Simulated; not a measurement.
Values are calculated unless marked as measured or tabulated.
Species: Ac38+. Configuration: [Kr] 4d10 4f5 (the NIST ground configuration).

Code: a radial shooting solver on a logarithmic mesh with Libxc functionals. Model: Dirac Kohn-Sham, relativistic LDA (MacDonald-Vosko exchange, VWN5 correlation), spin-unpolarised, spherical densities, finite nucleus; open shells fill j = l - 1/2 first; Fermi nuclear charge, rms radius 5.6697 fm.

Energy parts (eV):
total: -677070.16
kinetic: 814689.35
electron-nucleus: -1657275.01
Hartree: 174130.85
exchange-correlation: -8615.35

Orbitals (lengths in bohr, moments of r in powers of bohr; r(90%) holds 90 % of the orbital's charge):
orbital  occ.  eigenvalue (eV)  r(90%)  small-component weight
1s1/2       2        -107420.1  0.0266                1.17e-01
2s1/2       2        -21034.38  0.0942                2.74e-02
2p1/2       2        -20340.66  0.0818                2.75e-02
2p3/2       4        -17139.64  0.0947                2.36e-02
3s1/2       2        -6337.513   0.228                9.44e-03
3p1/2       2        -6020.081   0.220                9.39e-03
3p3/2       4        -5281.677   0.243                8.26e-03
3d3/2       4        -4768.805   0.218                8.14e-03
3d5/2       6        -4615.241   0.225                7.85e-03
4s1/2       2        -2553.127   0.463                3.72e-03
4p1/2       2        -2410.730   0.463                3.64e-03
4p3/2       4        -2196.697   0.503                3.24e-03
4d3/2       4        -1968.142   0.501                3.07e-03
4d5/2       6        -1925.511   0.512                2.98e-03
4f5/2       5        -1637.727   0.488                2.69e-03
4f7/2       0        -1625.502   0.493                2.65e-03
5s1/2       0        -1349.018   0.818                1.74e-03
5p1/2       0        -1283.810   0.831                1.69e-03
5p3/2       0        -1202.888   0.885                1.56e-03

The highest occupied level is 4f5/2 at -1637.7 eV. Summed over all electrons, <r^2> = 3.512 bohr^2, which gives a Langevin (diamagnetic) susceptibility term of -2.78 x 10^-6 cm^3/mol. For comparison, the ionisation energy in NIST's Atomic Spectra Database is 1680 eV (theoretical). In exact Kohn-Sham theory the highest level is minus the ionisation energy, but local and semilocal functionals leave it too shallow, through self-interaction and a potential that decays too fast; potentials with the right tail come closer.

Beside tabulated values, note that spin-unpolarised runs miss the spin-polarisation part of the exchange energy of open shells.

Run time: the run behind this took 0.11 s of wall time on one thread (processor not recorded).
